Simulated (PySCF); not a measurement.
Species: Ga(SbMe3)Cl3, C3H9Cl3GaSb.
Cartesian coordinates in Å at the PBE0-D3(BJ)/def2-SVP level; atoms count from 1:
```xyz
17
C3H9Cl3GaSb angstrom
Ga    -0.0425   -0.0178   -2.6859
Sb     0.0713   -0.0057   -0.0173
C      1.1666    1.5553    0.9424
C     -1.8791    0.2183    0.8155
C      0.7996   -1.7595    0.9579
H      1.0773    1.4637    2.0334
H      0.7629    2.5220    0.6121
H      2.2217    1.4869    0.6448
H     -2.3065    1.1576    0.4390
H     -2.5020   -0.6186    0.4716
H     -1.8338    0.2323    1.9128
H      0.2175   -2.6210    0.6034
H      1.8549   -1.9064    0.6915
H      0.6979   -1.6575    2.0468
Cl     2.0010   -0.0223   -3.3965
Cl    -1.1615    1.8183   -3.0076
Cl    -1.1737   -1.8462   -3.0035
```

The closed-shell ground state was solved at several levels (PySCF, density fitting, gas phase). Atoms past krypton carry effective core potentials; spin–orbit coupling is left out.

```tsv
level	basis functions	total energy (Eh)	HOMO (eV)	LUMO (eV)	gap (eV)	dipole (D)
CAM-B3LYP/def2-SVPD	283	-3664.9505	-9.04	0.06	9.10	8.08
PBE0/pcSseg-1 (pcSseg-2 on Ga, def2-TZVP on Sb)	281	-3664.7646	-7.79	-0.73	7.06	8.16
B3LYP/pcSseg-1 (pcSseg-2 on Ga, def2-TZVP on Sb)	281	-3665.8014	-7.56	-1.04	6.52	8.00
```

Task: Estimate the row for PBE/pcSseg-1 (pcSseg-2 on Ga, def2-TZVP on Sb), a basis of 281 functions; the other rows only guide the guess.

Result: Total energy -3664.5901 Eh, HOMO -6.64 eV, LUMO -1.68 eV, gap 4.96 eV, dipole 7.90 D.

Task: Over all these levels, which gives the widest orbital gap and which the narrowest?

Result: CAM-B3LYP/def2-SVPD (range-separated hybrid) has the widest, 9.10 eV, and PBE/pcSseg-1 (pcSseg-2 on Ga, def2-TZVP on Sb) (GGA) the narrowest, 4.96 eV. Functional and basis both differ between the two, so the spread mixes both effects.

Task: In the pcSseg-1 (pcSseg-2 on Ga, def2-TZVP on Sb) basis, how does the gap go with the fixed share of exact exchange?

Result: PBE (0 %) 4.96 eV; B3LYP (20 %) 6.52 eV; PBE0 (25 %) 7.06 eV. Each rise in the share widens the gap here.

Task: How far do the dipole and the HOMO energy spread over the levels?

Result: The dipole runs from 7.90 to 8.16 D (mean 8.04 D) and the HOMO from -9.04 to -6.64 eV.

Run times: 4 timed runs behind this (inputs of 17 atoms) took 3.5 to 6.1 min of wall time each, on one thread of Intel Xeon at 2.5 GHz. Among them: TDDFT CAM-B3LYP/def2-SVPD, 6.1 min. The hosts were shared, so the times are rough.
